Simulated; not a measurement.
Values are calculated unless marked as measured or tabulated.
Orbital eigenvalues (eV) of the californium ion Cf+, [Rn] 5f10 7s1, of relativity; Dirac values are averaged over j with weights 2j + 1. Spin-unpolarised spherical Kohn-Sham, PBE, point nucleus unless stated (finite: rms radius 5.8435 fm), a radial shooting solver on a logarithmic mesh with Libxc functionals. A level marked "c x" has the speed of light scaled by that factor and shares open shells by 2j + 1; other Dirac levels either fill j = l - 1/2 first or share by 2j + 1.

| shell | non-rel. |
|---|---|
| 3d | -4307.7 |
| 4s | -1349.3 |
| 4p | -1206.1 |
| 4d | -938.18 |
| 4f | -564.33 |
| 5s | -296.54 |
| 5p | -238.82 |
| 5d | -136.70 |
| 6s | -43.729 |
| 6p | -28.207 |
| 5f | -17.994 |
| 7s | -7.7673 |

Give the values at the level "Dirac, c x 0.85".

Answer. 
shell  Dirac, c x 0.85  change of magnitude (%)
3d             -4251.8                    -1.30
4s             -2057.8                   +52.50
4p             -1456.5                   +20.76
4d             -919.89                    -1.95
4f             -497.65                   -11.82
5s             -485.30                   +63.66
5p             -299.99                   +25.61
5d             -130.12                    -4.82
6s             -78.631                   +79.81
6p             -36.036                   +27.75
5f             -8.0535                   -55.24
7s             -10.939                   +40.83

Run times: of two timed runs behind this, the shorter took 0.12 s of wall time and the longer 0.2 s, on one thread (processor not recorded).
